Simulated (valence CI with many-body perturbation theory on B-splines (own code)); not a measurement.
Results of a calculation; reference values are marked as such.
Sensitivity of CI+MBPT for Cn106+

Method: valence CI with perturbative core correlation (CI+MBPT): four valence electrons over a frozen Dirac-Fock core [He], radial functions for each j: 6 s, 6 p, 5 d, 3 f, 1 g, with the one-electron correlation potential Σ1, the two-electron term Σ2, the three-electron term Σ3, Breit, model QED; selected CI, second order for the rest, scaled by the run's own slope (own B-spline code, finite nucleus).

The last digits are not significant, and no measured levels were compared; by estimate large intervals hold to a few tenths of a per cent, small ones and those within an open d or f shell to about a per cent. The start configuration was taken from a lighter ion of the sequence.

The reference run has the lowest level (2s^2 2p1/2^2) J=0 and an ionisation energy of 52471.9 eV. Its largest variational space holds 7255 state functions.

Levels are named by their leading jj configuration (3d3/2^4 stands for four electrons in 3d with j = 3/2), which in mixed levels can hold well under half, so a name can repeat and another be missing. Letters in brackets count levels of one name in rising energy.

| Level | Reference (× 10³ cm⁻¹) | Shift (cm⁻¹) |
| --- | --- | --- |
| (2s^2 2p1/2 2p3/2) J=1 | 90509 | +46517 |
| (2s^2 2p1/2 2p3/2) J=2 | 90579 | +46343 |
| (2s 2p1/2^2 2p3/2) J=2 | 94882 | +694868 |
| (2s 2p1/2^2 2p3/2) J=1 | 96226 | +695931 |
| (2s^2 2p3/2^2) J=2 | 182160 | +104216 |
| (2s^2 2p3/2^2) J=0 | 183136 | +104936 |
| (2s 2p1/2 2p3/2^2) J=2 [a] | 185278 | +745448 |
| (2s 2p1/2 2p3/2^2) J=3 | 185562 | +744573 |
| (2s 2p1/2 2p3/2^2) J=0 | 186860 | +746880 |
| (2s 2p1/2 2p3/2^2) J=2 [b] | 187121 | +746237 |
| (2s 2p1/2 2p3/2^2) J=1 [a] | 187153 | +746107 |
| (2s 2p1/2 2p3/2^2) J=1 [b] | 187182 | +745925 |

The ionisation energy moves by +24.7 eV.

(1) Which of these changes was made?
A. scale of Σ2 1 → 0
B. QED terms on → off
C. core polarisation of operators on → off

Answers

(1) B. QED terms on → off.

Cost: 4 timed runs behind this needed 5 to 5.6 s of wall time each, on one thread of Arm Neoverse V1. The hosts were shared, so the times are rough.
